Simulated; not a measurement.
Values are calculated unless marked as measured or tabulated.
All-electron atom: Sb41+ in [Ne] (the NIST ground configuration). Level of theory: non-relativistic Kohn-Sham, PBE, spin-polarised, spherical densities, point nucleus; relativity is left out, which matters for an element this heavy (a radial shooting solver on a logarithmic mesh with Libxc functionals).

Unscreened Slater integrals over Kohn-Sham orbitals (cm^-1). They are taken over the spin-up orbitals.

integral,value
"F0(2p,2p)",1862800
"F2(2p,2p)",892670
"F0(2p,2s)",1683600
"G1(2p,2s)",941330
"F0(2p,1s)",2516600
"G1(2p,1s)",480900
"F0(2s,2s)",1572500
"F0(2s,1s)",2199400
"G0(2s,1s)",216540
"F0(1s,1s)",6913900

The run behind this took 0.14 s of wall time on one thread (processor not recorded).
